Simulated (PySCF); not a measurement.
Precursor series Ta OH-CH3. Gas-phase values, no solvent. One relaxed conformer stands for each flexible species; it need not be the lowest.

The LUMO from two functionals at the same geometries (TPSS-D3(BJ)/def2-SVP), both in PySCF: PBE-D3(BJ)/def2-TZVP and TPSSh-D3(BJ)/def2-TZVP. 

```json
[
 {"species": "0 of 5 OH replaced by CH3 ([Ta(OH)5])", "PBE-D3(BJ)/def2-TZVP (eV)": "-1.77", "TPSSh-D3(BJ)/def2-TZVP (eV)": "-1.35"},
 {"species": "2 of 5 OH replaced by CH3 ([Ta(OH)3(CH3)2])", "PBE-D3(BJ)/def2-TZVP (eV)": "-1.47", "TPSSh-D3(BJ)/def2-TZVP (eV)": "-1.01"},
 {"species": "3 of 5 OH replaced by CH3 ([Ta(OH)2(CH3)3])", "PBE-D3(BJ)/def2-TZVP (eV)": "-1.96", "TPSSh-D3(BJ)/def2-TZVP (eV)": "-1.47"},
 {"species": "4 of 5 OH replaced by CH3 ([Ta(OH)(CH3)4])", "PBE-D3(BJ)/def2-TZVP (eV)": "-2.65", "TPSSh-D3(BJ)/def2-TZVP (eV)": "-2.13"}
]
```

Over these rows, drawn at random from the members with no instability flagged (it was tested for open shells, ions and some series alone), PBE minus TPSSh-D3(BJ): mean -0.47 eV, from -0.52 eV to -0.42 eV.
